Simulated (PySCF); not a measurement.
C$_{5}$H$_{7}$O, doublet, at a GFN2-xTB geometry.

The PySCF input:
```python
from pyscf import gto, scf, dft

mol = gto.Mole()
mol.atom = '''
    O    -1.82573338   -0.64971205    0.89879988
    C    -0.77375909   -0.31313800    0.37082882
    C     0.47307306   -0.99544363    0.42351030
    C     1.51669687   -0.29946568   -0.34396356
    C     0.93352357    1.09690470   -0.61562325
    C    -0.58130129    0.92105097   -0.50503971
    H     0.62167536   -1.93475276    0.92596102
    H     2.47468566   -0.27317861    0.18213016
    H     1.70193143   -0.83356765   -1.28581745
    H     1.28222283    1.78856572    0.15238514
    H     1.23813668    1.48806895   -1.58492652
    H    -1.03318178    0.71800635   -1.47861491
    H    -1.08900190    1.78510426   -0.07979190
'''
mol.basis = 'sto-3g'
mol.spin = 1
mol.verbose = 3
mol.build()

mf = dft.UKS(mol)
mf.xc = 'b3lyp5'
mf = mf.density_fit(auxbasis='def2-universal-jkfit')
mf.kernel()
```

Problem. What is the computed number of basis functions (PySCF with DF-B3LYP5/STO-3G)?

Solution. 37

Problem. Estimate the nuclear repulsion energy that DF-B3LYP5/STO-3G returns for this input.

Solution. 226.7224 Eh

Problem. Estimate the dipole moment that DF-B3LYP5/STO-3G returns for this input.

Solution. 2.08 D

Problem. What is the computed <S^2> (DF-B3LYP5/STO-3G)?

Solution. 0.778

Problem. Predict the HOMO energy from DF-B3LYP5/STO-3G.

Solution. -3.43 eV

Problem. Give the Mulliken (on the basis functions themselves) charges in atom order at the level DF-B3LYP5/STO-3G.

Solution. O1 -0.19, C2 0.13, C3 -0.06, C4 -0.15, C5 -0.14, C6 -0.16, H7 0.09, H8 0.08, H9 0.09, H10 0.08, H11 0.08, H12 0.08, H13 0.08

These values belong to the state on which the SCF converged, which isn't shown to be the lowest.
